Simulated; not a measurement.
CH$_{4}$OSiZn: the same geometry under several functionals.

```yaml
crystal:
  periodic: [false, false, false]
  atoms:
    - {symbol: Zn, position_ang: [0.088097, 0.318381, -3.010528]}
    - {symbol: C, position_ang: [-0.122800, 0.827064, 0.743541]}
    - {symbol: O, position_ang: [-0.005439, -0.368514, 1.588228]}
    - {symbol: Si, position_ang: [0.110924, -0.793393, -0.019768]}
    - {symbol: H, position_ang: [-1.103397, 1.296858, 0.797937]}
    - {symbol: H, position_ang: [0.703966, 1.524231, 0.868649]}
    - {symbol: H, position_ang: [1.436327, -1.276637, -0.463963]}
    - {symbol: H, position_ang: [-1.015578, -1.585089, -0.559894]}
basis:
  gaussian: {orbitals: def2-TZVPP}
hamiltonian: {xc: r2scan, dispersion: d4}
output: {forces: true, orbitals: {seedname: orbitals}}
```

```sh
$ dft run in.yaml --threads 4 --pin off --events-out ev --progress --plain --max-ram 10444MiB
```

It prints (some lines left out):

```
Functional definition: r2SCAN
1354 factors; their error is unknown
mean field evaluation 1: about -59434.6181 eV, gradient 6.8e1 eV
mean field evaluation 2: about -59151.1770 eV, gradient 2.6e2 eV
mean field evaluation 4: about -59441.5335 eV, gradient 4.3e1 eV
mean field evaluation 8: about -59444.5642 eV, gradient 3.7e-1 eV
mean field evaluation 16: about -59444.5302 eV, gradient 4.4e-4 eV
mean field -59444.53015298 eV, -2184.5461901724 hartree, gradient 3.6e-5 eV, S^2 0.000000; 0 other end points of the search recorded, 0 dependent functions left out
reference -59444.53016606 eV, -2184.5461906529 hartree; 31, 31 occupied and 193, 193 virtual orbitals, 1354 factors
Total energy: -59444.57573945 eV, -2184.5478654442 hartree
Atom 0 at     0.088097     0.318381    -3.010528 Å, force    -0.000279    -0.007330     0.030634 eV/Å
Atom 1 at    -0.122800     0.827064     0.743541 Å, force    -0.033524     0.315536    -0.157445 eV/Å
Atom 2 at    -0.005439    -0.368514     1.588228 Å, force     0.015576    -0.217759     0.301969 eV/Å
Atom 3 at     0.110924    -0.793393    -0.019768 Å, force     0.020848    -0.097150    -0.220397 eV/Å
Atom 4 at    -1.103397     1.296858     0.797937 Å, force    -0.000796    -0.003420     0.003846 eV/Å
Atom 5 at     0.703966     1.524231     0.868649 Å, force     0.001316    -0.003152     0.003929 eV/Å
Atom 6 at     1.436327    -1.276637    -0.463963 Å, force    -0.017233     0.004672     0.018122 eV/Å
Atom 7 at    -1.015578    -1.585089    -0.559894 Å, force     0.014092     0.008603     0.019342 eV/Å
Dipole moment:     0.003423     0.092645    -0.385343 e Å
```

Hardware: 4 threads of an Arm Neoverse V1 on a shared host. Wall time 4.6 s, peak host memory 0.31 GiB.

The same input with `hamiltonian: {xc: pbe, dispersion: d4}` (abridged; 2.3 s):

```
Functional definition: PBE
mean field evaluation 16: about -59432.5455 eV, gradient 6.5e-4 eV
mean field -59432.54550035 eV, -2184.1057623117 hartree, gradient 3.7e-5 eV, S^2 0.000000
Total energy: -59432.73328109 eV, -2184.1126631264 hartree
Atom 0 force     0.000159    -0.018707     0.056038 eV/Å
Atom 1 force    -0.039823     0.344225    -0.088714 eV/Å
Atom 2 force    -0.005011    -0.211831     0.809098 eV/Å
Atom 3 force     0.057781    -0.254602    -0.658098 eV/Å
Atom 4 force    -0.217915     0.117013    -0.016002 eV/Å
Atom 5 force     0.182768     0.167423    -0.000325 eV/Å
Atom 6 force     0.157680    -0.053306    -0.045258 eV/Å
Atom 7 force    -0.135640    -0.090216    -0.056740 eV/Å
Dipole moment:     0.002900     0.096559    -0.384572 e Å
```
